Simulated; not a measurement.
Series: 14-atom H-ended SiGe nanodots. Isolated molecules, 0 K electronic values unless said otherwise. Each species was relaxed from one start; no search for lower structures was made at this level. All members: neutral, multiplicity 1. Level: PBE0-D3(BJ)/def2-SVP // PBE-D3(BJ)/def2-SVP, beside PBE-D3(BJ)/def2-SVP at the same geometries.  The sites of the replaced atoms aren't shown; other arrangements give other values. Orbital energies are measured against the vacuum level.

| species | LUMO, PBE (eV) | LUMO, PBE0-D3(BJ) (eV) |
|---|---|---|
| Si14H20 nanodot | -1.91 | withheld |
| Si12Ge2H20 nanodot, form with Ge on one chosen set of sites | -1.87 | -1.19 |
| Si10Ge4H20 nanodot, form with Ge on one chosen set of sites | -1.81 | -1.14 |
| Si8Ge6H20 nanodot, form with Ge on one chosen set of sites | -1.75 | -1.07 |
| Si6Ge8H20 nanodot, form with Ge on one chosen set of sites | -1.68 | -1.00 |
| Si4Ge10H20 nanodot, form with Ge on one chosen set of sites | -1.62 | -0.94 |
| Si2Ge12H20 nanodot, form with Ge on one chosen set of sites | -1.54 | -0.88 |
| Ge14H20 nanodot | -1.51 | -0.81 |

Question: Fit y = a + b·x, y being the LUMO at the first level, to the 7 complete rows by least squares, with x = the PBE value in eV. Give a, b and the rms residual, and predict the withheld value.

Answer: Means of the 7 rows: x̄ = -1.6829, ȳ = -1.0043 eV. Σ(x − x̄)² = 0.10994 and Σ(x − x̄)(y − ȳ) = 0.11181, so b = 1.017 and a = ȳ − b·x̄ = 0.707 eV. The rms residual is 0.011 eV. At x = -1.91 the line gives -1.24 eV, outside the range of the fitted rows. The run for Si14H20 nanodot gave -1.25 eV, so the line is off by 0.01 eV, within twice the rms residual.

Codes: unnamed code.
